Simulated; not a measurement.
A set of 12 reactions (group exchange), with CCSD(T)/CBS values in kJ/mol:

| reaction | ΔE |
| --- | --- |
| `CN[SiH2][SeH]` + `CBOC` → `COB(C)[SeH]` + `CN[SiH3]` | 7.7 |
| `CCN(C)[SiH3]` + `N[SiH2]CO` → `C[SiH](N)CO` + `CCN[SiH3]` | -79.1 |
| `[OH][GaH][S][SiH3]` + `COC(F)(F)[SiH3]` → `[SiH3][S][GaH][SiH3]` + `COC(O)(F)F` | 37.1 |
| `[OH][GaH][S][SiH3]` + `BCCl` → `B[CH](Cl)[GaH][OH]` + `[SiH3]S` | 100.8 |
| `C[C](=O)[GaH][SiH3]` + CH₃OH → `[CH3][GaH][SiH3]` + `CC(=O)O` | -133.7 |
| `O[SiH]([GaH2])CF` + `BC(C)[SiH3]` → `C[C@@H]([SiH3])B[Si@@H](O)[GaH2]` + `CF` | -19.3 |
| `O[SiH]([GaH2])CF` + Cl₂ → `O[SiH](Cl)CF` + `[Cl][GaH2]` | -406.1 |
| `C[O][InH][NH2]` + `CF` → `C[O][InH][CH2]F` + NH₃ | 54.3 |
| `[OH][In]([SH])[SeH]` + `C1=NC1` → `[SeH]C1=NC1` + `[OH][InH][SH]` | 132.1 |
| `F/C=[C](/[AlH2])[SiH3]` + `CF` → `F/C=C(\[SiH3])CF` + `[AlH3]` | 65.2 |
| `[Cl][Sn]([Cl])([Cl])[SeH]` + BH₃ → `B[SeH]` + `[Cl][SnH]([Cl])[Cl]` | -17.1 |
| `CCC(C)=N` + `BO` → `CC(=N)BO` + `CC` | -26.5 |

Calculated with an electronic-structure code (gas phase, PBE0-D4/def2-TZVP geometries, no zero-point term in ΔE). CCSD(T)/CBS is the MP2 limit (def2-TZVPP, def2-QZVPP) plus CCSD(T) − MP2 in def2-TZVPP, frozen cores. This one scheme is used for every species. Double bonds are as drawn, so ΔE can hold a change between cis and trans. DFT in def2-TZVPP. B3LYP here is the variant with VWN-RPA as its local correlation; programs differ in this. Elements past krypton have def2 core potentials. For Ga, In, Se, Sn outer-core shells are correlated without core-valence functions, which leaves a few kJ/mol of doubt a bond. Scalar relativity is left out up to krypton. Each species was taken in one conformer, which may not be the lowest. Close contacts that the SMILES don't draw, and that count in the energies: Cl···B 2.10 Å in `B[CH](Cl)[GaH][OH]`.

Question: Give the mean, mean absolute and largest difference (level minus CCSD(T)/CBS, kJ/mol) for: PBE-D4, r2SCAN-D4, PBE0-D4, B3LYP-D4, ωB97M-V, B2PLYP, PBE, PBE0, HF/def2-TZVPP, SCS-MP2/def2-TZVPP, CCSD/def2-TZVPP, HF/CBS(def2), MP2/CBS(def2), CCSD/CBS(def2). (Estimate.)

Answer: The calculation gave: 
| level | mean | mean absolute | largest |
| --- | --- | --- | --- |
| PBE-D4 | -4.1 | 10.2 | 30.2 |
| r2SCAN-D4 | -4.8 | 5.2 | -14.3 |
| PBE0-D4 | -4.9 | 6.9 | -21.5 |
| B3LYP-D4 | 0.4 | 4.4 | -11.8 |
| ωB97M-V | -1.7 | 4.4 | 12.5 |
| B2PLYP | -0.2 | 4.3 | 14.2 |
| PBE | -4.1 | 9.6 | 28.5 |
| PBE0 | -4.9 | 6.8 | -22.4 |
| HF/def2-TZVPP | 2.2 | 15.9 | -47.1 |
| SCS-MP2/def2-TZVPP | -0.2 | 5.1 | -16.1 |
| CCSD/def2-TZVPP | -2.3 | 4.3 | -8.7 |
| HF/CBS(def2) | 3.0 | 15.5 | -45.3 |
| MP2/CBS(def2) | 0.1 | 5.3 | -20.8 |
| CCSD/CBS(def2) | 0.5 | 2.5 | 5.8 |

The largest T1 diagnostic in the set is 0.017, for `C[C](=O)[GaH][SiH3]` (customary mark 0.02).

CCSD(T)/CBS is a level of theory with its own doubt, and the functionals carry their triple-zeta basis error, so these figures describe this set and don't rank the functionals.

Wall-clock times of runs on species here (2 to 19 atoms): PBE-D4/def2-TZVPP single point (44 runs), 0.4 to 9.5 s each on 2 to 4 threads, plus one NVIDIA H100 GPU for one of the runs; r2SCAN-D4/def2-TZVPP single point (44 runs), 0.85 to 14 s each on 2 to 4 threads, plus one NVIDIA H100 GPU for one of the runs; B97M-V/def2-TZVPP single point (39 runs), 1 to 21 s each on 2 to 4 threads, plus one NVIDIA H100 GPU for one of the runs; CCSD(T)/def2-QZVPP single point (11 runs), 3.9 s to 4.8 min each on 2 to 4 threads, plus one NVIDIA H100 GPU for one of the runs; PBE0-D4/def2-TZVP relaxation (44 runs), 1.1 s to 2.1 min each on 2 to 4 threads, plus one NVIDIA H100 GPU for one of the runs; PBE0-D4/def2-TZVP vibrational analysis (38 runs), 3.5 s to 5 min each on 2 to 4 threads. They ran on various AMD EPYC, Arm Neoverse and Intel Xeon processors (where recorded). Some hosts and some GPUs were shared, so the times are rough. The program was a development build.
